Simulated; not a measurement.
# A relaxation, step by step

CH6BrFSi, singlet, PBE0-D4/def2-TZVP. Settings:

```yaml
hamiltonian: {xc: pbe0, dispersion: d4}
relax: {f_tol: 0.005, max_steps: 200}
```

Start, a step off a saddle point along its unstable mode:

```
10
angstrom
Si -0.5925 0.2500 -0.4415
F -0.0922 -2.0065 -0.7129
H -1.0869 1.3952 -1.1837
H -1.8417 -0.4698 0.0220
C 0.3848 0.6005 1.1144
H 0.3535 -1.7967 -1.1407
Br 1.1719 -0.0759 -1.9990
H 1.2144 1.2872 0.8757
H 0.7899 -0.2825 1.6328
H -0.3011 1.0986 1.8329
```

| step | energy less the last (meV) | largest force component (eV/Å) |
| --- | --- | --- |
| 1 | 5821.4 | 33.244 |
| 3 | 555.7 | 1.277 |
| 5 | 96.9 | 0.868 |
| 7 (rejected trial) | 60.2 | 1.560 |
| 9 | 16.5 | 0.452 |
| 11 | 4.8 | 0.135 |
| 13 | 3.6 | 0.051 |
| 15 | 3.1 | 0.035 |
| 17 | 0.6 | 0.059 |
| 19 | 0.2 | 0.023 |
| 21 (rejected trial) | 0.1 | 0.020 |
| 23 | 0.0 | 0.013 |
| 25 | 0.0 | 0.007 |
| 27 | 0.0 | 0.005 |
| 28 | 0.0 | 0.002 |

Step 5, positions (Å) and forces (eV/Å):

| atom | x | y | z | Fx | Fy | Fz |
| --- | --- | --- | --- | --- | --- | --- |
| Si1 | -0.569 | 0.514 | -0.469 | -0.488 | 0.017 | 0.042 |
| F2 | -0.010 | -2.515 | -0.413 | 0.622 | 0.283 | -0.777 |
| H3 | -1.129 | 1.812 | -0.955 | 0.090 | -0.157 | 0.130 |
| H4 | -1.654 | -0.529 | -0.418 | 0.354 | 0.405 | -0.056 |
| C5 | 0.373 | 0.687 | 1.123 | -0.036 | -0.125 | 0.029 |
| H6 | 0.439 | -2.069 | -1.128 | -0.556 | -0.522 | 0.868 |
| Br7 | 0.877 | -0.071 | -2.095 | 0.058 | -0.010 | -0.135 |
| H8 | 1.219 | 1.366 | 0.998 | -0.012 | -0.015 | 0.006 |
| H9 | 0.742 | -0.289 | 1.462 | -0.059 | 0.153 | -0.085 |
| H10 | -0.288 | 1.095 | 1.895 | 0.027 | -0.028 | -0.022 |

Step 17, positions (Å) and forces (eV/Å):

| atom | x | y | z | Fx | Fy | Fz |
| --- | --- | --- | --- | --- | --- | --- |
| Si1 | -0.678 | 0.715 | -0.516 | -0.059 | 0.033 | 0.001 |
| F2 | 0.625 | -2.674 | -0.177 | -0.001 | 0.006 | 0.000 |
| H3 | -0.935 | 2.125 | -0.904 | 0.000 | -0.046 | 0.030 |
| H4 | -1.946 | -0.053 | -0.496 | 0.039 | 0.027 | -0.009 |
| C5 | 0.283 | 0.554 | 1.060 | 0.009 | -0.019 | -0.026 |
| H6 | 0.689 | -2.096 | -0.904 | 0.005 | -0.002 | -0.003 |
| Br7 | 0.538 | -0.136 | -2.212 | 0.008 | -0.022 | -0.009 |
| H8 | 1.222 | 1.105 | 0.995 | 0.019 | 0.004 | 0.010 |
| H9 | 0.501 | -0.496 | 1.262 | -0.001 | 0.005 | -0.002 |
| H10 | -0.300 | 0.957 | 1.893 | -0.017 | 0.013 | 0.006 |

Step 23, positions (Å) and forces (eV/Å):

```tsv
atom	x	y	z	Fx	Fy	Fz
Si1	-0.688	0.728	-0.518	-0.001	-0.001	0.001
F2	0.691	-2.661	-0.165	0.001	0.011	-0.013
H3	-0.910	2.145	-0.891	0.000	-0.001	0.001
H4	-1.975	-0.003	-0.499	0.002	0.002	-0.001
C5	0.272	0.535	1.055	-0.002	0.001	0.000
H6	0.729	-2.084	-0.896	-0.001	-0.011	0.013
Br7	0.496	-0.151	-2.224	0.000	0.000	0.002
H8	1.230	1.054	0.993	-0.003	-0.003	0.000
H9	0.454	-0.522	1.260	0.000	0.004	-0.001
H10	-0.300	0.960	1.885	0.003	-0.002	-0.002
```

Last step (28):

```tsv
atom	x (Å)	y (Å)	z (Å)
Si1	-0.6890	0.7295	-0.5179
F2	0.6981	-2.6607	-0.1644
H3	-0.9082	2.1467	-0.8904
H4	-1.9776	0.0005	-0.5003
C5	0.2702	0.5335	1.0546
H6	0.7314	-2.0840	-0.8952
Br7	0.4936	-0.1518	-2.2229
H8	1.2305	1.0483	0.9906
H9	0.4492	-0.5235	1.2608
H10	-0.2983	0.9619	1.8851
```

Hardware: 8 CPU threads of an Arm Neoverse V1, shared host. Wall time about 51 s.
